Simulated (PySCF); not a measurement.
Choosing a molecule for a target property.

Each SMILES stands for a single optimised conformer of the isolated species (atoms past krypton carry core potentials, spin–orbit coupling is left out). Electronic properties by PySCF.

Dipoles, sizes and rotational constants follow the conformer. The torsions of the flexible species, by atom-mapped SMILES:
- `[CH3:1][C:2]#[C:3][SiH2:4][SiH2:5][SiH3:6]`: C3–Si4–Si5–Si6 53°
- `[BH2:1][O:2][CH:3]([CH3:4])[CH3:5]`: B1–O2–C3–C4 -119°

**Question.** Wanted: HOMO energy below -10.6 eV (wB97X-D/def2-SVPD) and static isotropic polarisability below 70 au (wB97X-D/def2-SVPD), at PBE0-D3(BJ)/def2-SVP geometries. Which candidate meets both?
A. `[CH3][Ga]([CH3])([CH3])<-[NH3]`
B. `C[NH][SnH]([NH]C)[NH]C`
C. `BOC(C)C`
D. `[Cl][AlH][Cl]`
E. `C#[C][Ge]([Cl])([Cl])[C]#C`
F. `[SiH2]([SiH2]C#CC)[SiH3]`

**Answer.** D. Computed values:
| species | HOMO energy | static isotropic polarisability |
| --- | --- | --- |
| [Cl][AlH][Cl] | -11.30 eV | 51.8 au |
| C#[C][Ge]([Cl])([Cl])[C]#C | -10.71 eV | 97.3 au |
| BOC(C)C | -10.41 eV | 57.6 au |
| [SiH2]([SiH2]C#CC)[SiH3] | -9.15 eV | 126.4 au |
| [CH3][Ga]([CH3])([CH3])<-[NH3] | -8.61 eV | 79.9 au |
| C[NH][SnH]([NH]C)[NH]C | -8.23 eV | 102.6 au |

**Question.** Wanted: electronic spatial extent ⟨r²⟩ about the centre of nuclear charge above 1500 bohr² (wB97X-D/def2-SVPD) and dipole moment below 1.7 D (wB97X-D/def2-SVPD), at PBE0-D3(BJ)/def2-SVP geometries. Which candidate meets both?
A. `CC#C[SiH2][SiH2][SiH3]`
B. `BOC(C)C`
C. `C#[C][Ge]([Cl])([Cl])[C]#C`
D. `[CH3][Ga]([CH3])([CH3])<-[NH3]`
E. `[Cl][AlH][Cl]`

**Answer.** A. Computed values:
| species | electronic spatial extent ⟨r²⟩ about the centre of nuclear charge | dipole moment |
| --- | --- | --- |
| BOC(C)C | 484 bohr² | 1.83 D |
| [Cl][AlH][Cl] | 536 bohr² | 1.24 D |
| [CH3][Ga]([CH3])([CH3])<-[NH3] | 762 bohr² | 4.48 D |
| C#[C][Ge]([Cl])([Cl])[C]#C | 1377 bohr² | 2.80 D |
| CC#C[SiH2][SiH2][SiH3] | 1662 bohr² | 1.55 D |

**Question.** Wanted: lowest singlet excitation between 5.7 eV and 6.5 eV (TDDFT wB97X-D/def2-SVPD) and HOMO–LUMO gap below 10.5 eV (wB97X-D/def2-SVPD), at PBE0-D3(BJ)/def2-SVP geometries. Which candidate meets both?
A. `[Cl][AlH][Cl]`
B. `[CH3][Ga]([CH3])([CH3])<-[NH3]`
C. `C(C)(C)OB`
D. `[SnH]([NH]C)([NH]C)[NH]C`
E. `C#[C][Ge]([Cl])([Cl])[C]#C`

**Answer.** B. Computed values:
```csv
species,lowest singlet excitation,HOMO–LUMO gap
[SnH]([NH]C)([NH]C)[NH]C,5.50 eV,9.93 eV
C#[C][Ge]([Cl])([Cl])[C]#C,5.86 eV,11.02 eV
[CH3][Ga]([CH3])([CH3])<-[NH3],6.17 eV,9.81 eV
C(C)(C)OB,6.41 eV,11.99 eV
[Cl][AlH][Cl],6.65 eV,11.49 eV
```

Cost: 6 timed runs behind this (TDDFT wB97X-D/def2-SVPD; inputs of 4 to 20 atoms) took 3.5 s to 8.4 min of wall time each (median 55 s), on one thread of various Arm Neoverse and Intel Xeon processors (where recorded). Some hosts were shared with other jobs, which can slow a run.
